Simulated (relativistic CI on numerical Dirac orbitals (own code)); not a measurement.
Radial Dirac CI calculation of Og IV.

Command:

```sh
python run_levels.py task.json out
```

Input:

```
atom Og  Z=118  charge=3  electrons=115
nucleus A=295  rms_radius_fm=6.1352
hamiltonian dirac-coulomb  breit=on  qed=on  c_scale=1
orbitals kli  potential=per-configuration
slater_scale 0.5
correlation none
mixing on
grid step=0.0125 r_max=40.45
scf mixing=0.4 start=green max_iterations=150 tolerance=1e-06 node_fill=0.05
configurations
  [Rn] 5f14 6d10 7s2 7p3
  [Rn] 5f14 6d10 7s2 7p2 7d
  [Rn] 5f14 6d10 7s 7p4
end
```

Output:

```
SCF 1: [Rn] 5f14 6d10 7s2 7p3
 iter      energy (Ha)   residual   last orbital (Ha)
    1    -54713.082734   3.98e+00     -2.02923
    2    -54791.914998   1.87e+00     -1.38905
    3    -54802.808248   6.11e-01     -1.22248
    4    -54804.130099   1.22e-01     -1.24294
    5    -54804.151761   3.60e-02     -1.22793
    6    -54804.155033   1.13e-02     -1.21928
    7    -54804.159426   5.30e-03     -1.22313
    8    -54804.158294   1.91e-04     -1.22200
    9    -54804.158301   1.35e-05     -1.22189
   10    -54804.158299   5.91e-06     -1.22190
   11    -54804.158300   3.44e-07     -1.22190
SCF 2: [Rn] 5f14 6d10 7s2 7p2 7d
 iter      energy (Ha)   residual   last orbital (Ha)
    1    -54713.041411   3.97e+00     -1.14022
    2    -54791.281349   1.87e+00     -0.80696
    3    -54802.171596   6.13e-01     -0.72881
    4    -54803.489968   1.17e-01     -0.73604
    5    -54803.508741   3.70e-02     -0.72959
    6    -54803.512487   1.12e-02     -0.72519
    7    -54803.516565   4.79e-03     -0.72682
    8    -54803.515609   2.29e-04     -0.72636
    9    -54803.515584   7.99e-05     -0.72629
   10    -54803.515599   7.06e-06     -0.72630
   11    -54803.515600   5.89e-07     -0.72630
SCF 3: [Rn] 5f14 6d10 7s 7p4
 iter      energy (Ha)   residual   last orbital (Ha)
    1    -54712.729784   3.97e+00     -2.02923
    2    -54791.072387   1.87e+00     -1.39260
    3    -54801.962765   6.13e-01     -1.23036
    4    -54803.281042   1.18e-01     -1.25482
    5    -54803.301572   3.61e-02     -1.23994
    6    -54803.305624   1.13e-02     -1.23097
    7    -54803.309676   4.79e-03     -1.23490
    8    -54803.308683   9.68e-05     -1.23379
    9    -54803.308729   1.75e-05     -1.23371
   10    -54803.308729   5.41e-06     -1.23372
   11    -54803.308729   4.07e-07     -1.23372
orbital energies (Ha): 6s -9.1830  6p1/2 -7.4495  6p3/2 -4.7346  6d3/2 -2.6215  6d5/2 -2.3651  7s -2.1374  7p1/2 -1.6527  7p3/2 -1.2219
configuration averages (Ha): Dirac-Coulomb, Breit, QED
  7s2 7p3                     -54804.158300   98.987228   68.347515
  7s2 7p2 7d                  -54803.515600   98.984945   68.347040
  7s 7p4                      -54803.308729   98.986527   68.343812
levels: no., configuration, term, J, E (cm-1), weight
   1 7s2 7p3                2P*  3/2              0.0  0.48
   2 7s2 7p3                4S*  3/2          96635.1  0.55
   3 7s2 7p2 7d             2D   3/2          98040.9  0.42
   4 7s2 7p3                2D*  5/2         100445.1  1.00
   5 7s2 7p2 7d             2D   5/2         104754.8  0.35
   6 7s2 7p3                2P*  1/2         105933.7  1.00
   7 7s2 7p2 7d             4F   3/2         197149.6  0.40
   8 7s2 7p2 7d             4F   5/2         197866.7  0.49
   9 7s2 7p2 7d             4D   1/2         198565.3  0.81
  10 7s2 7p2 7d             4P   5/2         200433.6  0.36
  11 7s2 7p2 7d             4F   7/2         200782.9  0.50
  12 7s2 7p2 7d             4D   7/2         201718.2  0.51
  13 7s2 7p2 7d             2D   3/2         202516.3  0.45
  14 7s2 7p2 7d             2S   1/2         204301.4  0.40
lowest total energy -54637.286712 Ha
end: converged
```

Against the reference input this run has: end of the grid at 40.45 bohr, Slater scale 0.5, SCF tolerance 1e-06. The reference run ends at -54637.284228 Ha with Breit and QED terms.

With so few configurations and no correlation, terms lie too far apart (by 10 to 50 % or more near neutrality), their order can be wrong, and levels of other configurations are missing.
